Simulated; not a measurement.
Program: an electronic-structure code.

Input file:

```yaml
crystal:
  periodic: [false, false, false]
  atoms:
    - { symbol: B, position_ang: [0.930004, -0.295237, 1.118929] }
    - { symbol: C, position_ang: [0.823141, -1.452232, 0.077413] }
    - { symbol: C, position_ang: [1.101362, -1.152033, -1.398955] }
    - { symbol: H, position_ang: [0.454559, -0.422204, 2.223671] }
    - { symbol: H, position_ang: [1.6067, 0.683904, 0.897698] }
    - { symbol: H, position_ang: [-0.963777, 0.932523, 0.455678] }
    - { symbol: Si, position_ang: [-1.994421, 2.007135, 0.352453] }
    - { symbol: H, position_ang: [1.622036, -2.124326, 0.482107] }
    - { symbol: H, position_ang: [-0.098403, -2.046806, 0.206801] }
    - { symbol: H, position_ang: [0.302976, -0.526212, -1.831434] }
    - { symbol: H, position_ang: [1.162082, -2.068625, -2.008415] }
    - { symbol: H, position_ang: [2.047713, -0.601498, -1.525879] }
    - { symbol: H, position_ang: [-2.632039, 1.935397, -0.992584] }
    - { symbol: H, position_ang: [-1.339945, 3.332336, 0.532456] }
    - { symbol: H, position_ang: [-3.022088, 1.798077, 1.41006] }
basis:
  gaussian: { orbitals: def2-SVP }
hamiltonian:
  xc: b3lyp
neb:
  order_check: false
  images: 7
  f_tol: 0.05
  max_iterations: 8
  optimiser: bfgs
  climbing: immediate
  final_atoms:
    - { symbol: B, position_ang: [0.23873161, 1.06195766, 1.38444945] }
    - { symbol: C, position_ang: [0.44148693, -1.5299883, -0.14102892] }
    - { symbol: C, position_ang: [0.89307541, -1.31761503, -1.58309223] }
    - { symbol: H, position_ang: [0.22366378, 0.44210115, 2.41935778] }
    - { symbol: H, position_ang: [1.31210061, 1.27339799, 0.87657367] }
    - { symbol: H, position_ang: [-0.12803013, -0.65037742, 0.2324126] }
    - { symbol: Si, position_ang: [-1.43725547, 1.93980915, 0.67105521] }
    - { symbol: H, position_ang: [1.2894673, -1.6915431, 0.54074458] }
    - { symbol: H, position_ang: [-0.24304728, -2.38747416, -0.03947495] }
    - { symbol: H, position_ang: [0.03764887, -1.14825826, -2.25614171] }
    - { symbol: H, position_ang: [1.4398684, -2.19774102, -1.95872425] }
    - { symbol: H, position_ang: [1.56363591, -0.44823384, -1.67200252] }
    - { symbol: H, position_ang: [-1.41335206, 2.16700639, -0.80734279] }
    - { symbol: H, position_ang: [-1.52409307, 3.28756294, 1.32846582] }
    - { symbol: H, position_ang: [-2.6940008, 1.19959484, 1.00474726] }
  initial_path: idpp
```

Command:

```bash
$ dft run input.yaml --threads 2 --pin off --max-ram 3072MiB --backend cpu --events-out ev --progress --plain --runs-dir out
```

**Question.** What happens when this is run?

**Answer.** The input was rejected before any iteration.

```
Error: YAML parse error: error: line 28 column 14: unknown variant `bfgs`, expected one of quadratic_models, fire, lbfgs
  --> <input>:28:14
   |
26 |   f_tol: 0.05
27 |   max_iterations: 8
28 |   optimiser: bfgs
   |              ^ unknown variant `bfgs`, expected one of quadratic_models, fire, lbfgs
29 |   climbing: immediate
30 |   final_atoms:
```

Time and hardware: the B3LYP/def2-SVP path search behind this (15 atoms in its input) lasted 0.02 s of wall time on 2 threads of Intel Xeon 6975P-C (Granite Rapids). The host was shared with other jobs. The program was a development build.
